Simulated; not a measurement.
Cf3+, 95 electrons, occupied as [Rn] 5f8 6d1 (not the ground configuration). All-electron calculation, scalar-relativistic Kohn-Sham, SCAN, spin-polarised, spherical densities, finite nucleus; open shells are filled with parallel spins first (spin-orbit coupling, left out, can overturn this in heavy ions); meta-GGA in the generalised Kohn-Sham scheme; Fermi nuclear charge, rms radius 5.84 fm (estimated from 0.836 A^(1/3) + 0.57 fm). Program: a radial shooting solver on a logarithmic mesh with Libxc functionals.

Normalised radial functions P(r) = r R(r), r in bohr:

| r | 6p up | 5f up |
|---|---|---|
| 0.001766 | 0.0071 | 0.0000 |
| 0.002808 | 0.0145 | 0.0000 |
| 0.004502 | 0.0294 | 0.0000 |
| 0.00716 | 0.0566 | 0.0001 |
| 0.01139 | 0.1007 | 0.0003 |
| 0.01811 | 0.1549 | 0.0017 |
| 0.02881 | 0.1771 | 0.0081 |
| 0.04618 | 0.0768 | 0.0349 |
| 0.07345 | -0.1567 | 0.1215 |
| 0.1168 | -0.2131 | 0.3174 |
| 0.1858 | 0.1884 | 0.5329 |
| 0.2955 | 0.2427 | 0.3742 |
| 0.4699 | -0.4294 | -0.3710 |
| 0.7534 | -0.0951 | -1.0093 |
| 1.198 | 0.8677 | -0.8651 |
| 1.906 | 0.7324 | -0.3892 |
| 3.031 | 0.1833 | -0.0898 |
| 4.82 | 0.0104 | -0.0073 |
| 7.728 | 0.0001 | -0.0001 |

6p up: eigenvalue -55.467 eV, 4 radial nodes at r = 0.0546, 0.155, 0.353, 0.786 bohr, <r> = 1.58 bohr, 90 % of the charge inside 2.26 bohr. 5f up: eigenvalue -39.000 eV, 1 radial node at r = 0.384 bohr, <r> = 1.08 bohr, 90 % of the charge inside 1.70 bohr.

Empty levels of this run are not shown, since the potential may be unsettled where no density lies.

Time and hardware: the run behind this needed 0.29 s (wall time) on one thread (processor not recorded).
